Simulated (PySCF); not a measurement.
A side-by-side comparison of computed properties.

First species: C₅H₁₁O₂PS.
SMILES: `COC(=O)P(C)CSC`

Second species: Ga(py)2H3, C₁₀H₁₃GaN₂.
Bonds: Ga1–N2, Ga1–N13, N2–C3, N2–C7, C3–C4, C4–C5, C5–C6, C6–C7, N13–C14, N13–C18, C14–C15, C15–C16, C16–C17, C17–C18. Hydrogens: H24, H25, H26 on Ga1; H8 on C3; H9 on C4; H10 on C5; H11 on C6; H12 on C7; H19 on C14; H20 on C15; H21 on C16; H22 on C17; H23 on C18.

Levels: B3LYP/def2-SVPD for HOMO energy, LUMO energy, HOMO–LUMO gap and static isotropic polarisability; TDDFT B3LYP/def2-SVPD for lowest singlet excitation; TDA B3LYP/def2-SVPD for lowest triplet excitation (Tamm–Dancoff). Geometries: PBE0-D3(BJ)/def2-SVP. All species are isolated and taken at one optimised geometry, non-relativistic unless stated; the electronic structure was computed with PySCF and density fitting.

The conformers computed, where there is a choice (atom-mapped SMILES and torsion angles):
- `[CH3:1][O:2][C:3](=[O:4])[P:5]([CH3:6])[CH2:7][S:8][CH3:9]`: C1–O2–C3–O4 1°, O2–C3–P5–C6 -46°, C3–P5–C7–S8 -177°, P5–C7–S8–C9 -171°

**Question.** Which has the higher HOMO–LUMO gap?

**Answer.** The first: 5.56 eV against 5.09 eV, a difference of 0.47 eV.

**Question.** Which of the two has the higher HOMO energy, and by how much?

**Answer.** The first: -6.25 eV against -6.49 eV, a difference of 0.24 eV.

**Question.** Which of the two has the higher LUMO energy, and by how much?

**Answer.** The first: -0.69 eV against -1.40 eV, a difference of 0.71 eV.

**Question.** Which of the two has the higher T1 energy, and by how much?

**Answer.** The first: 4.34 eV against 4.15 eV, a difference of 0.19 eV.

**Question.** Which has the higher S1 energy?

**Answer.** The first: 4.76 eV against 4.39 eV, a difference of 0.37 eV.

**Question.** Which of the two has the higher static isotropic polarisability, and by how much?

**Answer.** The second: 168.0 au against 119.9 au, a difference of 48.1 au.

On the first: The polarisability is 17.77 Å³ as a volume (1 au = 0.148185 Å³), or 1.36 au for each of the 88 electrons. The principal polarisabilities are 94.0, 111.4 and 154.3 au; their mean is the isotropic value.

On the second: S1 lies 0.70 eV below the HOMO–LUMO gap. The 15 singlets span 4.39 to 5.91 eV, and their oscillator strengths add up to 0.17. The calculation is non-relativistic and has no spin–orbit coupling, an omission that weighs most on gallium.

Of two timed runs behind this (TDDFT B3LYP/def2-SVPD; inputs of 20 to 26 atoms), the shorter took 2.5 min of wall time and the longer 4.9 min, on 1 to 2 threads of Arm Neoverse V1 or Intel Xeon Platinum 8488C. The hosts were shared with other jobs, which can slow a run.
